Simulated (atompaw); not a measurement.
# Pseudopotential generation for Ru: PAW (atompaw), LDA (PW92), scalar-relativistic.

- Element: Ru
- Generator: atompaw 4.2.0.5
- Type: PAW
- Functional: LDA (PW92)
- Relativity: scalar-relativistic
- Frozen core: [Ar] 3d10 4s2
- Valence charge: 14
- Reference configuration: 4p6 4d7 5s0.5 5p0 (charge +0.5)
- Partial waves: 5s (bound): rc 2.45 bohr; 5s channel at -0.1 Ry: rc 2.45 bohr; 4p (bound): rc 1.25 bohr; 5p (bound, empty): rc 1.80 bohr; 4d (bound): rc 2.45 bohr; 4d channel at 2.4 Ry: rc 1.75 bohr
- Local potential: ultrasoft scheme with l = 3 at 1 Ry, radius 2.20 bohr
- Core correction: smooth core density matched at 1.70 bohr
- Augmentation charge: besselshape compensation charge, radius 1.08 bohr; PAW radius 2.45 bohr; waves and projectors: custom rrkj gramschmidtortho

All-electron outer shells of the reference configuration (LDA (PW92), scalar-relativistic, ld1.x):

```tsv
shell	level (eV)	outermost node (bohr)	outermost maximum (bohr)
4s	-80.02	0.48	0.91
4p	-50.12	0.49	0.98
4d	-8.96	0.48	1.21
5s	-7.58	1.23	2.66
5p	-3.54	1.40	3.46
```

Question: Estimate the cutoffs (Ry, on a coarse ladder) from which the occupation-weighted sum of valence levels, in a spherical-Bessel basis at the reference potential, stays within 10 and 1 mRy of its value at 400 Ry.

Answer: 50 Ry and 90 Ry.

Question: What does a ghost test show?

Answer: Ghost state, extra bound levels that the all-electron valence spectrum of the same l lacks: s at -28.6 eV. A true bound ghost makes a file unfit for plane-wave use.

Question: Is the overlap operator S = 1 + Σ q|β⟩⟨β| positive definite (Bessel basis up to 400 Ry)?

Answer: Yes: its lowest eigenvalue is 0.05 (p channel).

Question: Which valence shell sets the plane-wave cutoff?

Answer: 4p: its level needs 50 Ry to come within 1 mRy, against 18 Ry for 4d.

Cost: the atompaw run behind this needed 3 s of wall time on one thread (processor not recorded).
